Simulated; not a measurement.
Consider the homolysis of the S–Si bond: `CC[SiH](F)S` → `[SH]`• + `CC[SiH]F`•.

Computed with an electronic-structure code on PBE0-D4/def2-TZVP structures; ΔE is electronic, products minus reactants. CBS: MP2 limit from def2 TZ/QZ plus the TZ coupled-cluster correction, frozen cores. This one scheme is used for every species. DFT in def2-TZVPP. B3LYP here is the variant with VWN-RPA as its local correlation; programs differ in this. No spin–orbit coupling; open shells (•) take unrestricted orbitals. Each species was taken in one conformer, which may not be the lowest.

```
      species  B3LYP-D4 energy (Eh)
`CC[SiH](F)S`            -868.22118
      `[SH]`•            -398.77530
  `CC[SiH]F`•            -469.29800
```

Work out ΔE.

ΔE = (-398.77530) + (-469.29800) − (-868.22118) = 0.14788 Eh = +388.3 kJ/mol. CCSD(T)/CBS gives +412.4 kJ/mol.

Largest T1 diagnostic among the species: 0.012.

In def2-TZVPP, CCSD(T) changes the Hartree–Fock value by +104.5 kJ/mol (the triples alone add +10.1 kJ/mol) and MP2 changes it by +120.5 kJ/mol; breaking electron pairs costs correlation energy, which Hartree–Fock lacks. From BLYP to BHLYP (50 % exact exchange), in def2-TZVPP and without D4, ΔE moves by +10.6 kJ/mol. Leaving LDA and LC-ωPBE aside and taking each functional with its dispersion term where it has one, the values, not all of them listed here, spread over 34.5 kJ/mol, from BLYP-D4 to ωB97M-V. LDA lies +61.9 kJ/mol from PBE without D4, its usual overbinding.

Wall times of runs on species here (2 to 12 atoms): BLYP-D4/def2-TZVPP single point (3 runs), 0.81 to 2.4 s each; B3LYP-D4/def2-TZVPP single point (3 runs), 0.86 to 6 s each; wB97M-V/def2-TZVPP single point (3 runs), 2.2 to 14 s each; CCSD(T)/def2-TZVPP single point (3 runs), 1.4 s to 3.9 min each. They ran on 2 to 4 threads of AMD EPYC 7R13 or Arm Neoverse V2. The hosts were shared with other jobs. The program was a development build.
